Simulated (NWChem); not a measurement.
CH5AlF2O; SMILES of its parts O.[CH3][Al]([F])[F]

```xyz
10

Al     0.0001    -0.1708     0.1960
F      1.4091     0.5291     0.8034
F     -1.4086     0.5294     0.8039
C     -0.0002    -2.0166    -0.3856
H      0.8920    -2.2587    -0.9851
H     -0.8890    -2.2564    -0.9911
H     -0.0040    -2.6997     0.4797
O     -0.0002     1.0884    -1.3512
H     -0.7763     1.6504    -1.1969
H      0.7755     1.6509    -1.1969
```
Atoms are numbered in this order, from 1.

Results from NWChem. The geometry was optimised at PBE0/def2-SVP. B3LYP is NWChem's, with the RPA form of VWN correlation. Ions are spin-unrestricted doublets at the neutral geometry; other ion states weren't tried.

| level | vertical ionisation energy, ΔSCF (eV) | −ε(HOMO) (eV) | ΔSCF minus −ε(HOMO) (eV) |
|---|---|---|---|
| B3LYP/def2-SVP | 10.78 | 8.03 | 2.75 |
| PBE/def2-SVP | (withheld) | (withheld) | (withheld) |
| PBE0/def2-SVP | 10.80 | 8.31 | 2.49 |
| M06-2X/def2-SVP | 11.05 | 9.55 | 1.50 |

Task: Some entries are withheld; supply them.

Result: 
- PBE/def2-SVP, vertical ionisation energy, ΔSCF (eV): 10.39
- PBE/def2-SVP, −ε(HOMO) (eV): 6.85
- PBE/def2-SVP, ΔSCF minus −ε(HOMO) (eV): 3.54
